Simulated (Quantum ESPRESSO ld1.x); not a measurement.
ld1.x (Quantum ESPRESSO 7.5) input

```
 &input
    atom='Am',
    iswitch=1,
    rel=1,
    lsd=1,
    dft='SLA-VWN',
    config='[Kr] 4d1',
    verbosity='high',
    prefix='ld1',
    max_out_wfc=37,
    file_charge='ld1.rho',
 /
```

Command: `OMP_NUM_THREADS=1 ld1.x < ld1.in > ld1.out`

It prints:

```
     Program LD1 v.7.5 starts

     --------------------------- All-electron run ----------------------------

     scalar relativistic calculation

     atomic number is 95.00
     dft =SLA-VWN   lsd =1 sic =0 latt =0  beta=0.20 tr2=1.0E-14
     Exchange-correlation= SLA-VWN
                           (   1   2   0   0   0   0   0)
     mesh =2145 r(mesh) =  99.29777 a.u. xmin = -8.00 dx = 0.00800
     1 Ry =  13.60569312 eV, c = 137.03599908

     n l     nl                  e(Ry)          e(Ha)          e(eV)
     1 0     1S 1( 1.00)   -9473.376957364   -4736.688478682-128891.8597203
     2 0     2S 1( 1.00)   -1990.538181634    -995.269090817 -27082.6516489
     2 1     2P 1( 3.00)   -1677.103332191    -838.551666096 -22818.1532733
     3 0     3S 1( 1.00)    -679.620476440    -339.810238220  -9246.7076425
     3 1     3P 1( 3.00)    -592.526923892    -296.263461946  -8061.7394936
     4 0     4S 1( 1.00)    -321.887941651    -160.943970825  -4379.5085541
     4 1     4P 1( 3.00)    -289.760516101    -144.880258050  -3942.3926612
     3 2     3D 1( 5.00)    -523.623988521    -261.811994260  -7124.2672996
     4 2     4D 1( 1.00)    -262.371876477    -131.185938238  -3569.7512354
     1 0     1S 2( 1.00)   -9473.371384137   -4736.685692068-128891.7838927
     2 0     2S 2( 1.00)   -1990.418250272    -995.209125136 -27081.0198996
     2 1     2P 2( 3.00)   -1676.996545532    -838.498272766 -22816.7003668
     3 0     3S 2( 1.00)    -679.534685809    -339.767342904  -9245.5404015
     3 1     3P 2( 3.00)    -592.433357043    -296.216678522  -8060.4664518
     4 0     4S 2( 1.00)    -321.576155453    -160.788077726  -4375.2664868
     4 1     4P 2( 3.00)    -289.453301393    -144.726650696  -3938.2127922
     3 2     3D 2( 5.00)    -523.508362681    -261.754181340  -7122.6941300
     4 2     4D 2( 0.00)    -262.063434351    -131.031717176  -3565.5546665

     final scf error:  6.4E-15 reached in  20 iterations

     Etot =  -55387.127564 Ry,  -27693.563782 Ha, -753580.260603 eV
     Total magnetization:    1.00 Bohr mag.

     Ekin =   67178.229011 Ry,   33589.114506 Ha,  914006.368472 eV
     Encl = -131700.740758 Ry,  -65850.370379 Ha,-1791879.862819 eV
     Eh   =    9834.408225 Ry,    4917.204112 Ha,  133803.940353 eV
     Exc  =    -699.024043 Ry,    -349.512021 Ha,   -9510.706609 eV

     normalization and overlap integrals

     s(1S/1S) =  1.000000  <r> =   0.0130  <r2> =    0.0002  r(max) =   0.0076
     s(1S/2S) = -0.058848
     s(1S/3S) = -0.025972
     s(1S/4S) = -0.014596
     s(2S/2S) =  1.000000  <r> =   0.0545  <r2> =    0.0035  r(max) =   0.0459
     s(2S/3S) = -0.017230
     s(2S/4S) = -0.009163
     s(2P/2P) =  1.000000  <r> =   0.0513  <r2> =    0.0032  r(max) =   0.0397
     s(2P/3P) = -0.012878
     s(2P/4P) = -0.006700
     s(3S/3S) =  1.000000  <r> =   0.1391  <r2> =    0.0222  r(max) =   0.1298
     s(3S/4S) = -0.006910
     s(3P/3P) =  1.000000  <r> =   0.1434  <r2> =    0.0238  r(max) =   0.1329
     s(3P/4P) = -0.005806
     s(4S/4S) =  1.000000  <r> =   0.2781  <r2> =    0.0871  r(max) =   0.2753
     s(4P/4P) =  1.000000  <r> =   0.2922  <r2> =    0.0968  r(max) =   0.2888
     s(3D/3D) =  1.000000  <r> =   0.1300  <r2> =    0.0196  r(max) =   0.1080
     s(3D/4D) = -0.004387
     s(4D/4D) =  1.000000  <r> =   0.2892  <r2> =    0.0957  r(max) =   0.2843
     s(1S/1S) =  1.000000  <r> =   0.0130  <r2> =    0.0002  r(max) =   0.0076
     s(1S/2S) = -0.058849
     s(1S/3S) = -0.025973
     s(1S/4S) = -0.014596
     s(2S/2S) =  1.000000  <r> =   0.0545  <r2> =    0.0035  r(max) =   0.0459
     s(2S/3S) = -0.017231
     s(2S/4S) = -0.009163
     s(2P/2P) =  1.000000  <r> =   0.0513  <r2> =    0.0032  r(max) =   0.0397
     s(2P/3P) = -0.012879
     s(2P/4P) = -0.006698
     s(3S/3S) =  1.000000  <r> =   0.1391  <r2> =    0.0222  r(max) =   0.1298
     s(3S/4S) = -0.006910
     s(3P/3P) =  1.000000  <r> =   0.1434  <r2> =    0.0238  r(max) =   0.1329
     s(3P/4P) = -0.005806
     s(4S/4S) =  1.000000  <r> =   0.2781  <r2> =    0.0871  r(max) =   0.2753
     s(4P/4P) =  1.000000  <r> =   0.2923  <r2> =    0.0968  r(max) =   0.2888
     s(3D/3D) =  1.000000  <r> =   0.1300  <r2> =    0.0196  r(max) =   0.1080
     s(3D/4D) = -0.004386
     s(4D/4D) =  1.000000  <r> =   0.2892  <r2> =    0.0957  r(max) =   0.2843

     ------------------------ End of All-electron run ------------------------
```

Run on one thread of a shared host, so times are rough (Intel(R) Xeon(R) Processor @ 2.60GHz): 0.75 s of CPU time, 0.79 s wall, 20 iterations on 2145 mesh points.
